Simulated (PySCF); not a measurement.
Isomers of C5H15GeN, one conformer each; single-point electronic energies without zero-point terms and without any empirical dispersion term.

Level: PBE0/pcSseg-1 in PySCF, non-relativistic, each on one gas-phase PBE0-D3(BJ)/def2-SVP geometry that isn't relaxed in the solvent. The solvent is an IEF-PCM continuum (cavity from Bondi-type radii × 1.2). Specific hydrogen bonds and non-electrostatic terms are outside this model. Spin–orbit coupling is left out although an atom past zinc is present.

```tsv
isomer	relative energy, gas (kJ/mol)	dipole (D)
`C[C](C)([GeH2][NH]C)C`	0.0	0.68
`CCCCC[NH][GeH3]`	10.7	0.85
`[GeH2]([N](C)C)[CH2]CC`	19.3	0.43
`[N]([GeH3])(CC(C)C)C`	35.6	0.47
`CCCC[N](C)[GeH3]`	40.8	0.60
```

Task: How do the relative energies look in benzene (ε = 2.271)?

Result: 
```json
{"isomer": "`C[C](C)([GeH2][NH]C)C`", "relative energy, solvent (kJ/mol)": "0.0", "E(solvent) − E(gas) (kJ/mol)": "-4.6", "dipole in solvent (D)": "0.78"}
{"isomer": "`CCCCC[NH][GeH3]`", "relative energy, solvent (kJ/mol)": "11.0", "E(solvent) − E(gas) (kJ/mol)": "-4.3", "dipole in solvent (D)": "0.95"}
{"isomer": "`[GeH2]([N](C)C)[CH2]CC`", "relative energy, solvent (kJ/mol)": "20.9", "E(solvent) − E(gas) (kJ/mol)": "-2.9", "dipole in solvent (D)": "0.50"}
{"isomer": "`[N]([GeH3])(CC(C)C)C`", "relative energy, solvent (kJ/mol)": "37.7", "E(solvent) − E(gas) (kJ/mol)": "-2.4", "dipole in solvent (D)": "0.56"}
{"isomer": "`CCCC[N](C)[GeH3]`", "relative energy, solvent (kJ/mol)": "42.7", "E(solvent) − E(gas) (kJ/mol)": "-2.7", "dipole in solvent (D)": "0.67"}
```

The order is unchanged. Conformers: `[CH3:1][NH:2][GeH2:3][C:4]([CH3:5])([CH3:6])[CH3:7]` with C1–N2–Ge3–C4 165°; `[CH3:1][CH2:2][CH2:3][CH2:4][CH2:5][NH:6][GeH3:7]` with C1–C2–C3–C4 180°, C2–C3–C4–C5 180°, C3–C4–C5–N6 -179°, C4–C5–N6–Ge7 162°; `[CH3:1][CH2:2][CH2:3][GeH2:4][N:5]([CH3:6])[CH3:7]` with C1–C2–C3–Ge4 -178°, C2–C3–Ge4–N5 55°, C3–Ge4–N5–C6 56°; `[CH3:1][CH:2]([CH3:3])[CH2:4][N:5]([CH3:6])[GeH3:7]` with C1–C2–C4–N5 60°, C2–C4–N5–C6 -165°; `[CH3:1][CH2:2][CH2:3][CH2:4][N:5]([CH3:6])[GeH3:7]` with C1–C2–C3–C4 179°, C2–C3–C4–N5 174°, C3–C4–N5–C6 -172°. `C[C](C)([GeH2][NH]C)C` gains most from the continuum, while `CCCCC[NH][GeH3]` has the largest gas-phase dipole. The gains span 2.2 kJ/mol, the gas-phase energies 40.8 kJ/mol.

Timing: 10 timed runs behind this (PBE0/pcSseg-1 NMR shielding; inputs of 22 atoms) took 39 to 89 s of wall time each (median 60 s), on one thread of various Arm Neoverse and Intel Xeon processors. The hosts were shared with other jobs, which can slow a run.
